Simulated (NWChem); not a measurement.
|  | SMILES | formula | geometry optimised at |
|---|---|---|---|
| A | [Si@H]([GeH3])(Cl)O | GeSiH5OCl | PBE0/def2-SVP |
| B | N#C/N=[CH]\[GeH3] | C2H4GeN2 | PBE-D3(BJ)/def2-SVP |
| C | N[SiH](O[SiH3])N | Si2N2H8O | B3LYP/6-31G* (spherical d) |
| D | [F][Mg][SH] | MgHSF | B3LYP/6-31G* (spherical d) |

Question: Rank by dipole moment, lowest first, as NWChem gives it at r2SCAN0/6-31G*. Flexible species stand in one conformer each, which need not be the lowest.

Answer: D (0.86 D), C (1.37 D), A (1.87 D), B (4.79 D)
